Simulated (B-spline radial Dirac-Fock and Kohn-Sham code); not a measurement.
# EELS cross sections of the U N6 (4f5/2) edge

System: atomic uranium in the configuration [Rn] 5f3 6d1 7s2. These are calculated numbers from a radial atomic solver; the model is the first Born approximation with generalised oscillator strengths from a Dirac-Hartree-Slater potential (longitudinal and transverse terms; continuum final states only, so no white lines or fine structure). The edge is taken at 388.2 eV (tabulated value).

The run's input, task.json:

```json
{"items": [{
  "Z": 92,
  "q": 0,
  "cfg": [[1, 0, 2], [2, 0, 2], [2, 1, 6], [3, 0, 2], [3, 1, 6], [3, 2, 10], [4, 0, 2], [4, 1, 6], [4, 2, 10], [4, 3, 14], [5, 0, 2], [5, 1, 6], [5, 2, 10], [5, 3, 3], [6, 0, 2], [6, 1, 6], [6, 2, 1], [7, 0, 2]],
  "A": 238,
  "rrms": 5.8571,
  "do": "eels",
  "beams": [[60, 5], [60, 10], [60, 100], [80, 10], [80, 20], [80, 100], [100, 5], [100, 10], [100, 100], [120, 20], [200, 20], [200, 100], [300, 5], [300, 20]],
  "edges": {"N6": 388.2}
}]}
```

Run with: `python xray2_run.py task.json out`

Generalised oscillator strength df/dE of the whole subshell in 10⁻³ per eV, against momentum transfer:

| q (1/a₀) | 40 eV above | 65 eV above | 80 eV above | 100 eV above |
| --- | --- | --- | --- | --- |
| 0.0400 | 1.68 | 5.39 | 8.04 | 11.1 |
| 0.0527 | 1.68 | 5.39 | 8.04 | 11.1 |
| 0.0695 | 1.68 | 5.39 | 8.04 | 11.0 |
| 0.0916 | 1.68 | 5.39 | 8.04 | 11.0 |
| 0.121 | 1.69 | 5.39 | 8.03 | 11.0 |
| 0.159 | 1.69 | 5.38 | 8.03 | 11.0 |
| 0.210 | 1.69 | 5.38 | 8.01 | 11.0 |
| 0.277 | 1.69 | 5.36 | 7.99 | 11.0 |
| 0.365 | 1.70 | 5.34 | 7.95 | 10.9 |
| 0.481 | 1.71 | 5.30 | 7.88 | 10.8 |
| 0.634 | 1.73 | 5.23 | 7.76 | 10.7 |
| 0.836 | 1.77 | 5.11 | 7.55 | 10.4 |
| 1.10 | 1.82 | 4.93 | 7.22 | 9.90 |
| 1.45 | 1.90 | 4.64 | 6.70 | 9.16 |
| 1.91 | 2.02 | 4.22 | 5.94 | 8.04 |
| 2.52 | 2.12 | 3.66 | 4.92 | 6.53 |
| 3.33 | 2.11 | 2.98 | 3.74 | 4.77 |
| 4.39 | 1.78 | 2.17 | 2.53 | 3.04 |
| 5.78 | 1.15 | 1.30 | 1.44 | 1.63 |
| 7.62 | 0.540 | 0.602 | 0.653 | 0.724 |
| 10.0 | 0.202 | 0.228 | 0.248 | 0.276 |
| 13.2 | 0.0709 | 0.0795 | 0.0864 | 0.0965 |
| 17.5 | 0.0321 | 0.0345 | 0.0364 | 0.0393 |
| 23.0 | 0.0103 | 0.0109 | 0.0113 | 0.0119 |
| 30.3 | 0.00194 | 0.00204 | 0.00211 | 0.00221 |
| 40.0 | 0.000255 | 0.000269 | 0.000278 | 0.000290 |

As q goes to zero the values tend to the optical oscillator strength. At 100 eV above the edge the largest value on this grid is at q = 0.0400 per a₀; a free electron at rest would take up the loss of 488 eV at q = 5.99 per a₀, where the Bethe ridge forms once the loss is well above the edge energy.
